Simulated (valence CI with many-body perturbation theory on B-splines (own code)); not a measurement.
# Db83+: magnetic and hyperfine properties of the levels

Computed by valence CI with perturbative core correlation (CI+MBPT): four valence electrons over a frozen Dirac-Fock core [Ar], radial functions for each j: 7 s, 7 p, 8 d, 6 f, 4 g, 1 h, with the one-electron correlation potential Σ1 (screened to all orders), the two-electron term Σ2, the three-electron term Σ3, Breit, model QED; selected single and double excitations, second order for the rest, scaled by the run's own slope (own B-spline code, finite nucleus).

No measured spectrum was set against this ion. As an estimate, large intervals hold to a few tenths of a per cent, small ones and those within an open d or f shell to about a per cent. Excitations out of the core, of the other parity, are not computed and may begin above about 390 eV (a cautious bound); beyond it only levels of the ground parity were kept, without lifetimes. Only levels of the ground parity were solved; by the run's estimate the other parity begins above the list, which can be wrong where configurations are misplaced.

A/g_I is the dipole constant over the nuclear g factor μ/I (μ in nuclear magnetons, uniformly magnetised nucleus), B/Q the quadrupole constant per barn. Both hold the static response of the core; the bare values leave it out. Large factors of s and p1/2 electrons are usually good to 5 to 10 %; those of open d and f shells near neutrality can be off by tens of per cent, and small factors of p3/2, d and f electrons come from cancelling terms and can be off by a factor of two or in sign, in half-filled shells by more. B is blank for J = 1/2, where it vanishes, and for nearly pure S terms. Energies count from the lowest level. Levels with J = 0 are left out.

Levels are named by their leading jj configuration (3d3/2^4 stands for four electrons in 3d with j = 3/2), which in mixed levels can hold well under half, so a name can repeat and another be missing. Letters in brackets count levels of one name in rising energy.

| Level | E (eV) | g | A/g_I (MHz) | A/g_I bare | B/Q (MHz/b) | B/Q bare |
| --- | --- | --- | --- | --- | --- | --- |
| (3d3/2^3 3d5/2) J=1 | 360.99 | 1.477 | -49500 | -43700 | 56700 | 56200 |
| (3d3/2^3 3d5/2) J=4 | 376.06 | 1.029 | 228000 | 230000 | -2790 | -4970 |
| (3d3/2^3 3d5/2) J=2 | 385.71 | 1.145 | 155000 | 158000 | 278000 | 278000 |
| (3d3/2^3 3d5/2) J=3 | 389.96 | 1.065 | 207000 | 209000 | 220000 | 219000 |
| (3d3/2^2 3d5/2^2) J=2 [a] | 733.56 | 1.345 | 22500 | 27100 | 109000 | 109000 |
| (3d3/2^2 3d5/2^2) J=4 [a] | 737.41 | 1.108 | 180000 | 182000 | -110000 | -111000 |
| (3d3/2^2 3d5/2^2) J=3 [a] | 742.22 | 1.184 | 130000 | 133000 | 48300 | 48100 |
| (3d3/2^2 3d5/2^2) J=5 | 743.60 | 1.066 | 202000 | 204000 | 180000 | 179000 |
| (3d3/2^2 3d5/2^2) J=6 | 745.92 | 1.043 | 218000 | 220000 | 236000 | 234000 |
| (3d3/2^2 3d5/2^2) J=1 | 757.66 | 0.991 | 257000 | 259000 | 50600 | 50300 |
| (3d3/2^2 3d5/2^2) J=3 [b] | 757.99 | 1.008 | 244000 | 246000 | 24000 | 23900 |
| (3d3/2^2 3d5/2^2) J=4 [b] | 758.80 | 1.013 | 234000 | 236000 | -39900 | -39000 |
| (3d3/2^2 3d5/2^2) J=2 [b] | 763.69 | 1.044 | 217000 | 219000 | 133000 | 133000 |

Timing: the run behind this took 19 s (wall time) on one thread of Intel Xeon at 2.3 GHz. The host was shared with other jobs, which can slow a run.
